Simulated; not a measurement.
Ho2+, configuration [Xe] 4f11. All-electron calculation, scalar-relativistic Kohn-Sham, r2SCAN, spin-polarised, spherical densities, finite nucleus; open shells are filled with parallel spins first (spin-orbit coupling, left out, can overturn this in heavy ions); meta-GGA in the generalised Kohn-Sham scheme; Fermi nuclear charge, rms radius 5.2022 fm. Program: a radial shooting solver on a logarithmic mesh with Libxc functionals.

Unscreened Slater integrals over Kohn-Sham orbitals (eV). They are taken over the spin-up orbitals. Empty in this configuration: 6s.

\begin{tabular}{lr}
integral & value \\ \hline
F0(4f,4f) & 31.095 \\
F2(4f,4f) & 14.415 \\
F4(4f,4f) & 8.9768 \\
F6(4f,4f) & 6.4399 \\
F0(4f,5p) & 19.606 \\
F2(4f,5p) & 6.7051 \\
G2(4f,5p) & 3.6340 \\
G4(4f,5p) & 2.7561 \\
F0(4f,5s) & 22.181 \\
G3(4f,5s) & 4.2291 \\
F0(4f,6s) & 9.4145 \\
G3(4f,6s) & 0.38692 \\
F0(5p,5p) & 16.390 \\
F2(5p,5p) & 8.8147 \\
F0(5p,5s) & 17.606 \\
G1(5p,5s) & 11.724 \\
F0(5p,6s) & 8.9316 \\
G1(5p,6s) & 0.74925 \\
F0(5s,5s) & 19.219 \\
F0(5s,6s) & 9.0915 \\
G0(5s,6s) & 0.40939 \\
F0(6s,6s) & 7.2278 \\
\end{tabular}

Derived for the open shells (J is the average intra-shell exchange parameter used in DFT+U). 4f: F4/F2 = 0.623, F6/F2 = 0.447, J = (286 F2 + 195 F4 + 250 F6)/6435 = 1.163 eV.

The calculation behind this took 0.34 s of wall time on one thread (processor not recorded).
